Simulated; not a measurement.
The numbers below are computed, except where a source is named.
The molybdenum ion Mo3+, 39 electrons, occupied as [Ar] 3d10 4s2 4p5.5 4d3 5d0.5 (fractional occupations, a model configuration).

Level of theory: scalar-relativistic Kohn-Sham, BLYP, spin-polarised, spherical densities, finite nucleus; open shells are filled with parallel spins first (spin-orbit coupling, left out, can overturn this in heavy ions); Fermi nuclear charge, rms radius 4.4091 fm (a radial shooting solver on a logarithmic mesh with Libxc functionals).

Energy parts (hartree):
part                       energy
total                 -4046.31406
kinetic                4172.30142
electron-nucleus      -9698.01714
Hartree                1602.30447
exchange-correlation   -122.90281

Orbitals (lengths in bohr, moments of r in powers of bohr; r(max) is where P^2 peaks; r(90%) holds 90 % of the orbital's charge):
orbital,occ.,eigenvalue (hartree),r(max),r(90%),<r>,<1/r>
1s up,1,-730.0034,0.02287,0.0630,0.03517,43.55
1s down,1,-730.0004,0.02287,0.0630,0.03517,43.55
2s up,1,-104.3200,0.1296,0.237,0.1537,9.804
2s down,1,-104.3019,0.1296,0.237,0.1537,9.805
2p up,3,-93.42342,0.1035,0.218,0.1339,9.534
2p down,3,-93.40818,0.1035,0.218,0.1339,9.534
3s up,1,-18.90630,0.3835,0.634,0.4290,3.366
3s down,1,-18.89382,0.3836,0.634,0.4289,3.365
3p up,3,-15.33701,0.3770,0.651,0.4306,3.202
3p down,3,-15.32300,0.3771,0.651,0.4305,3.202
3d up,5,-9.52802,0.3222,0.664,0.4151,2.970
3d down,5,-9.50851,0.3223,0.663,0.4149,2.970
4s up,1,-3.74259,0.9844,1.58,1.091,1.249
4s down,1,-3.63889,0.9799,1.58,1.088,1.256
4p up,3,-2.76934,1.061,1.77,1.200,1.118
4p down,2.5,-2.66145,1.056,1.77,1.200,1.122
4d up,3,-1.37784,1.287,2.38,1.553,0.8450
4d down,0,-1.27870,1.291,2.46,1.590,0.8300
5d up,0.5,-0.52908,3.850,5.92,4.124,0.3193

The highest occupied level is 5d up at -14.397 eV. The configuration is held as typed, so some empty levels lie below it. The density falls to 0.001 e/bohr^3 at r = 3.88 bohr. Spin moment in Bohr magnetons: 4. The spin density at the nucleus is -2.562 e/bohr^3 (1s -0.250, 2s -0.704, 3s 0.493, 4s -2.100).

The run behind this took 0.21 s (wall time) on one thread (processor not recorded).
